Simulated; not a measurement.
Isolated molecules relaxed with PBE0-D4/def2-TZVP; ΔE leaves out vibrations. CCSD(T)/CBS adds triple-zeta CCSD(T) − MP2 to the extrapolated MP2 energy (def2 sets, frozen cores). This one scheme is used for every species. Elements past krypton have def2 core potentials. For Ga, Te outer-core shells are correlated without core-valence functions, which leaves a few kJ/mol of doubt a bond. Scalar relativity is left out up to krypton. Each species was taken in one conformer, which may not be the lowest.

Consider the ligand exchange at a Ga–N bond: `CN(C)[NH][Ga]([CH3])[CH3]` + H₂Te → `[CH3][Ga]([CH3])[TeH]` + `CN(C)N`.

`CN(C)[NH][Ga]([CH3])[CH3]`:

```xyz
20

C    -1.537   -0.043   -1.920
N    -1.272    0.164   -0.515
C    -2.458   -0.037    0.286
N    -0.226   -0.655   -0.075
Ga    1.362    0.006    0.561
C     2.666   -1.358    1.117
C     1.534    1.958    0.594
H    -0.633    0.166   -2.493
H    -1.854   -1.080   -2.139
H    -2.329    0.633   -2.251
H    -2.228    0.177    1.331
H    -2.838   -1.073    0.220
H    -3.249    0.639   -0.047
H    -0.440   -1.649   -0.154
H     2.283   -2.368    0.963
H     2.914   -1.243    2.176
H     3.597   -1.254    0.555
H     2.333    2.288   -0.075
H     1.780    2.317    1.596
H     0.597    2.413    0.272
```

H₂Te:

```xyz
3

Te   -0.759   -0.100   -0.138
H     0.541    0.366   -1.052
H     0.218   -0.266    1.189
```

`[CH3][Ga]([CH3])[TeH]`:

Z-matrix (Å, degrees):
```
C
Ga 1 1.967
H 1 1.090 2 112.4
H 1 1.093 2 109.9 3 -121.2
H 1 1.093 2 109.7 3 120.9
C 2 1.967 1 125.4 3 176.9
Te 2 2.537 1 116.1 3 -2.2
H 6 1.092 2 110.8 1 36.6
H 6 1.094 2 109.2 1 -81.9
H 6 1.090 2 111.6 1 158.6
H 7 1.658 2 92.5 1 -179.8
```

`CN(C)N`:

Z-matrix (Å, degrees):
```
C
N 1 1.443
H 1 1.092 2 109.5
H 1 1.105 2 112.6 3 -120.2
H 1 1.089 2 109.1 3 119.4
C 2 1.444 1 111.9 3 59.5
N 2 1.411 1 109.0 3 -175.3
H 6 1.092 2 110.0 1 -57.9
H 6 1.107 2 112.3 1 62.6
H 6 1.092 2 109.8 1 -176.8
H 7 1.024 2 110.5 1 -82.6
H 7 1.013 2 108.2 1 160.0
```

Is it downhill or uphill in electronic energy at CCSD(T)/CBS, and by how much? (An estimate is asked.)

The calculation gave: Downhill: ΔE = -72.3 kJ/mol.

What do these levels give: HF/def2-TZVPP, SCS-MP2/def2-TZVPP, CCSD/def2-TZVPP, HF/def2-QZVPP, MP2/CBS(def2), CCSD/CBS(def2)? (Estimate.)

The program gave: HF/def2-TZVPP -84.5, SCS-MP2/def2-TZVPP -69.1, CCSD/def2-TZVPP -67.8, HF/def2-QZVPP -83.4, MP2/CBS(def2) -77.6, CCSD/CBS(def2) -73.6 kJ/mol.

Largest T1 diagnostic among the species: 0.012.

From PBE to PBE0 (25 % exact exchange), in def2-TZVPP and without D4, ΔE moves by −4.4 kJ/mol. The D4 term adds +4.5 kJ/mol with B3LYP and +3.1 kJ/mol with PBE0; it sums over pairs of atoms, weighted by their polarisabilities, and B3LYP, whose exchange is more repulsive, gets the larger term. In def2-TZVPP, CCSD(T) changes the Hartree–Fock value by +18.0 kJ/mol (the triples alone add +1.3 kJ/mol) and MP2 changes it by +12.7 kJ/mol.

B3LYP here is the variant with VWN-RPA as its local correlation; programs differ in this.

Wall-clock times of runs on species here (3 to 20 atoms): PBE0-D4/def2-TZVPP single point (4 runs), 0.25 to 4.3 s each on 2 to 4 threads, plus one NVIDIA H100 GPU for one of the runs; CCSD(T)/def2-TZVPP single point (4 runs), 0.75 s to 5.8 min each on 2 to 4 threads, plus one NVIDIA H100 GPU for 2 of the runs; MP2/def2-QZVPP single point (2 runs), 15 to 26 s each on 2 to 4 threads, plus one NVIDIA H100 GPU for one of the runs; PBE0-D4/def2-TZVP relaxation (4 runs), 1.4 to 57 s each on 2 to 4 threads, plus one NVIDIA H100 GPU for 2 of the runs; CCSD(T)/def2-QZVPP single point (2 runs), 3 to 47 s each on 2 threads, plus one NVIDIA H100 GPU for one of the runs; PBE0-D4/def2-TZVP vibrational analysis (2 runs), 1.5 s to 2.9 min each on 2 to 4 threads. The processor was AMD EPYC 7R13 (where recorded). Some hosts and some GPUs were shared, so the times are rough. The program was a development build.
